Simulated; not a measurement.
Q: Charge is removed step by step from the 6p3/2 level of Cn, starting from [Hg] 5f14 6p(1/2: 2, 3/2: 4) 6d10 7s2. All-electron calculation, Dirac Kohn-Sham, PBE, spin-unpolarised, spherical densities, finite nucleus; Fermi nuclear charge, rms radius 6.07 fm (estimated from 0.836 A^(1/3) + 0.57 fm). Program: a radial shooting solver on a logarithmic mesh with Libxc functionals. At the starting occupation the eigenvalue is -52.472 eV. Estimate the energy to remove one whole electron from this level, the eigenvalue at the end, and how far E(n) bends from a straight line.

A: Delta-SCF 58.535 eV; final eigenvalue -64.864 eV; the deviation from the straight line is -1.551 eV at 0.5 electron removed, the largest on the grid computed. Slater's transition state (half an electron removed) gives 58.469 eV. Integrating minus the eigenvalue over the occupation (Janak's theorem) gives 58.535 eV. The mean slope of the eigenvalue, de/dn, is 12.4 eV per electron.

Time and hardware: 5 timed runs behind this took 0.2 to 0.3 s of wall time each (median 0.21 s), on one thread (processor not recorded).
